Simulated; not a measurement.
Program: an electronic-structure code. Geometries: PBE0-D4/def2-TZVP. ΔE: electronic, gas phase. CCSD(T)/CBS is the MP2 limit (def2-TZVPP, def2-QZVPP) plus CCSD(T) − MP2 in def2-TZVPP, frozen cores. Functionals use def2-TZVPP. B3LYP here is the variant with VWN-RPA as its local correlation; programs differ in this. Each species was taken in one conformer, which may not be the lowest.

Consider the cleavage of the Si–Si bond: `C[Si]([SiH3])(Cl)Cl` + `BO[SiH2]S` → `BO[SiH2]S[SiH3]` + `C[SiH](Cl)Cl`.

`C[Si]([SiH3])(Cl)Cl`:

Cartesian coordinates in Å:
```
C -1.765 -0.007 0.121
Si -0.114 0.286 -0.670
Si 1.749 -0.302 0.613
Cl -0.032 -0.783 -2.430
Cl 0.044 2.288 -1.132
H -1.890 -1.067 0.353
H -1.849 0.569 1.045
H -2.565 0.299 -0.557
H 1.748 0.480 1.878
H 2.984 -0.010 -0.156
H 1.691 -1.753 0.937
```

`BO[SiH2]S`:

Cartesian coordinates in Å:
```
B -1.542 0.479 -0.910
O -0.750 -0.368 -0.219
Si 0.886 -0.374 0.032
S 1.404 0.468 1.910
H -1.055 1.396 -1.517
H -2.723 0.279 -0.900
H 1.298 -1.791 -0.040
H 1.563 0.473 -0.978
H 0.917 -0.563 2.622
```

`BO[SiH2]S[SiH3]`:

Z-matrix (Å, degrees):
```
Si
O 1 1.649
S 1 2.124 2 113.8
H 1 1.481 2 106.5 3 -121.8
H 1 1.478 2 107.4 3 118.0
B 2 1.347 1 137.3 3 5.9
Si 3 2.143 1 97.2 2 -79.0
H 6 1.199 2 117.6 1 179.2
H 6 1.201 2 120.4 1 -0.8
H 7 1.482 3 107.0 1 154.7
H 7 1.485 3 110.1 1 35.1
H 7 1.484 3 110.6 1 -85.5
```

`C[SiH](Cl)Cl`:

Z-matrix (Å, degrees):
```
C
Si 1 1.847
H 1 1.093 2 110.1
H 1 1.093 2 110.1 3 120.0
H 1 1.092 2 110.4 3 -120.0
Cl 2 2.049 1 109.8 3 179.8
Cl 2 2.049 1 109.8 3 60.2
H 2 1.477 1 113.5 3 -60.0
```

```csv
level,ΔE (kcal/mol),difference from CCSD(T)/CBS
PBE-D4,-12.1,3.1
r2SCAN-D4,-14.5,0.7
PBE0-D4,-13.4,1.8
B3LYP-D4,-14.0,1.2
ωB97X-V,-14.5,0.7
ωB97M-V,-15.7,-0.5
B2PLYP,-14.7,0.5
PBE,-11.8,3.4
r2SCAN,-14.5,0.7
PBE0,-13.2,2.0
B3LYP,-13.4,1.8
HF/def2-TZVPP,-16.3,-1.1
MP2/def2-TZVPP,-16.6,-1.4
SCS-MP2/def2-TZVPP,-16.3,-1.1
CCSD/def2-TZVPP,-14.6,0.6
CCSD(T)/def2-TZVPP,-14.5,0.7
HF/def2-QZVPP,-16.5,-1.3
MP2/def2-QZVPP,-17.1,-1.9
SCS-MP2/def2-QZVPP,-16.7,-1.5
HF/CBS(def2),-16.6,-1.4
MP2/CBS(def2),-17.3,-2.1
CCSD/CBS(def2),-15.3,-0.1
CCSD(T)/CBS,-15.2,0
```

Largest T1 diagnostic among the species: 0.013.

From PBE to PBE0 (25 % exact exchange), in def2-TZVPP and without D4, ΔE moves by −1.3 kcal/mol.

CCSD(T)/CBS has its own doubt, a few kJ/mol and more with outer-core shells, so smaller differences from it don't rank the levels.

Wall times of runs on species here (8 to 12 atoms): PBE-D4/def2-TZVPP single point (4 runs), 2.5 to 3.7 s each; r2SCAN-D4/def2-TZVPP single point (4 runs), 5.5 to 7 s each; B97M-V/def2-TZVPP single point (3 runs), 8.5 to 11 s each; wB97M-V/def2-TZVPP single point (4 runs), 13 to 18 s each; PBE0-D4/def2-TZVP relaxation (4 runs), 21 s to 1.7 min each; PBE0-D4/def2-TZVP vibrational analysis (3 runs), 1.9 to 3.2 min each. They ran on 2 to 4 threads of Arm Neoverse V1 or Intel Xeon Platinum 8175M (where recorded). Some hosts were shared with other jobs. The program was a development build.
